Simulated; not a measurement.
The numbers below are computed, except where a source is named.
Ac2+, 87 electrons, occupied as [Rn] 7p1 (not the ground configuration). Code: a radial shooting solver on a logarithmic mesh with Libxc functionals. Model: Dirac Kohn-Sham, PBE, spin-unpolarised, spherical densities, finite nucleus; open shells are shared between the two j in proportion to 2j + 1; Fermi nuclear charge, rms radius 5.6697 fm.

Unscreened Slater integrals over Kohn-Sham orbitals (cm^-1). Large and small components are both included.

integral          value
F0(7p3/2,7p3/2)   41732
F2(7p3/2,7p3/2)   23313
F0(7p3/2,7p1/2)   43448
G2(7p3/2,7p1/2)   23286
F0(7p3/2,6p3/2)   51577
F2(7p3/2,6p3/2)   14434
G0(7p3/2,6p3/2)  2627.9
G2(7p3/2,6p3/2)  3730.6
F0(7p3/2,6p1/2)   52249
G2(7p3/2,6p1/2)  3938.6
F0(7p1/2,7p1/2)   45552
F0(7p1/2,6p3/2)   55730
G2(7p1/2,6p3/2)  4279.6
F0(7p1/2,6p1/2)   56505
G0(7p1/2,6p1/2)  2751.1
F0(6p3/2,6p3/2)   98870
F2(6p3/2,6p3/2)   54313
F0(6p3/2,6p1/2)  104080
G2(6p3/2,6p1/2)   54573
F0(6p1/2,6p1/2)  110640

Timing: the calculation behind this took 0.2 s of wall time on one thread (processor not recorded).
